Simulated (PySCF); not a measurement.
Species: Cu(CNMe)(OMe), C3H6CuNO (singlet state).
Cartesian coordinates in Å at the PBE0-D3(BJ)/def2-SVP level; atoms count from 1:
```xyz
12
C3H6CuNO angstrom
Cu     0.1603   -0.3364   -0.8359
C      0.1125   -0.4505    0.9617
N      0.0803   -0.5028    2.1279
C      0.0374   -0.5699    3.5303
H     -0.0297   -1.6188    3.8541
H     -0.8399   -0.0237    3.9065
H      0.9469   -0.1225    3.9579
O      0.2276   -0.2832   -2.6101
C     -0.0751    0.7212   -3.4899
H     -1.0888    1.1668   -3.3526
H     -0.0515    0.3556   -4.5405
H      0.6356    1.5812   -3.4584
```

Method: TDDFT wB97X-D/def2-SVPD, vertical, gas phase, core orbitals frozen in the response (PySCF).

Frontier orbitals with the atoms that hold most of them (Löwdin shares over 4%, at most four atoms; ? is withheld):

```csv
orbital,ε (eV),atoms
HOMO-3,-10.15,Cu1 99%
HOMO-2,-9.42,"Cu1 75%, O8 12%, C2 6%"
HOMO-1,-7.69,"O8 55%, Cu1 17%, C9 14%, H11 7%"
HOMO,-7.46,?
LUMO,?,?
LUMO+1,0.69,"C2 36%, Cu1 28%, N3 24%"
LUMO+2,1.41,"C4 33%, Cu1 31%, H5 8%, H7 8%"
```

Task: Give the leading atoms of the HOMO.

Result: O8 (bonded to C and Cu) 60%; C9 (bonded to O and 3 H) 14%; Cu1 (bonded to C and O) 12%; H12 (bonded to C) 7%.

Task: Give the leading atoms of the LUMO.

Result: C2 (bonded to Cu and N) 36%; Cu1 (bonded to C and O) 29%; N3 (bonded to 2 C) 24%.

Task: What is the LUMO energy, and the HOMO–LUMO gap?

Result: ε(LUMO) = 0.64 eV; the gap is 8.10 eV (0.2975 hartree).

Task: The HOMO–LUMO gap is 8.10 eV. Where does the response calculation put the lowest singlet, and from which orbitals?

Result: S1 is at 3.96 eV (f = 0.0003), 4.14 eV below the gap, made of HOMO→LUMO (88%). Without the coupling terms of the response equations the lowest excitation would equal the gap.

Task: One configuration dominates each of S1, S3 and S5. Which, and how do the shares of the two leading atoms of either orbital change from the occupied to the empty one?

Result: 
- S1 (3.96 eV, f 0.0003), HOMO→LUMO (88%): O8 60% → at most 4%, C9 14% → at most 4%, C2 at most 7% → 36%, Cu1 12% → 29%; the Löwdin share of copper is 12% in HOMO and 29% in LUMO
- S3 (4.16 eV, f 0.015), HOMO-1→LUMO+1 (84%): O8 55% → at most 4%, Cu1 17% → 28%, C2 at most 8% → 36%; the Löwdin share of copper is 17% in HOMO-1 and 28% in LUMO+1
- S5 (5.01 eV, f 0.012), HOMO-2→LUMO+1 (82%): Cu1 75% → 28%, O8 12% → at most 4%, C2 6% → 36%; the Löwdin share of copper is 75% in HOMO-2 and 28% in LUMO+1

Orbitals of the list HOMO-3 to LUMO+2 that lie within 0.01 eV of each other are written together with a slash and their weights summed (≥ marks a lower bound); for degenerate orbitals outside that list single weights are arbitrary.

Löwdin shares depend on the basis, the more so with diffuse functions.

Time and hardware: the TDDFT wB97X-D/def2-SVPD run behind this (12 atoms in its input) needed 96 s of wall time on one thread of AMD EPYC, with a peak memory of 0.91 GiB. The host was shared with other jobs, which can slow a run.
